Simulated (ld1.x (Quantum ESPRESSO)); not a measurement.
## u(r) = r·R(r): atom against pseudo-atom (U)

Columns: radius, all-electron u(r) and pseudo u(r) of the 7s shell (level -15.16 eV) of uranium in the configuration [Rn] 5f3 6d1 7s0 7p0; LDA (PZ), scalar-relativistic, TM scheme, ld1.x (Quantum ESPRESSO) 7.5.

| r (bohr) | all-electron | pseudo |
| --- | --- | --- |
| 0.205 | -0.1108 | 0.0127 |
| 0.410 | 0.1079 | 0.0266 |
| 0.615 | 0.1793 | 0.0432 |
| 0.820 | -0.0903 | 0.0642 |
| 1.025 | -0.2977 | 0.0914 |
| 1.230 | -0.3337 | 0.1269 |
| 1.435 | -0.2394 | 0.1725 |
| 1.640 | -0.0793 | 0.2296 |
| 1.845 | 0.0976 | 0.2975 |
| 2.050 | 0.2620 | 0.3734 |
| 2.255 | 0.3994 | 0.4515 |
| 2.460 | 0.5047 | 0.5241 |
| 2.665 | 0.5780 | 0.5832 |
| 2.870 | 0.6224 | 0.6232 |
| 3.075 | 0.6422 | 0.6423 |
| 3.280 | 0.6423 | 0.6423 |
| 3.485 | 0.6270 | 0.6270 |
| 3.690 | 0.6004 | 0.6004 |
| 3.895 | 0.5659 | 0.5659 |
| 4.100 | 0.5265 | 0.5265 |
| 4.305 | 0.4844 | 0.4844 |
| 4.510 | 0.4415 | 0.4415 |
| 4.715 | 0.3990 | 0.3990 |
| 4.920 | 0.3580 | 0.3580 |
| 5.125 | 0.3191 | 0.3191 |
| 5.330 | 0.2829 | 0.2829 |

(1) How many radial nodes do the two functions have?

(2) At about which radius was the pseudo-wave matched?

(3) Where does each function peak?

(4) Is the pseudo-wave norm-conserving?

Answers

(1) The all-electron 7s function has n − l − 1 = 6 (the table is too coarse to show those close to the nucleus); the pseudo-wave has 0, since the states of the same l below it are removed with the core.

(2) 3.30 bohr. The columns agree to 0.0005 from 3.08 bohr on; several derivatives are matched, so the curves merge somewhat inside the radius.

(3) Outermost all-electron maximum near 3.28 bohr, pseudo maximum near 3.08 bohr (to the table’s step).

(4) Yes: the TM scheme keeps the norm inside the radius equal to the all-electron one, which fixes the energy derivative of the logarithmic derivative at the level.

The run behind this took 2.1 s of wall time on one thread (processor not recorded).
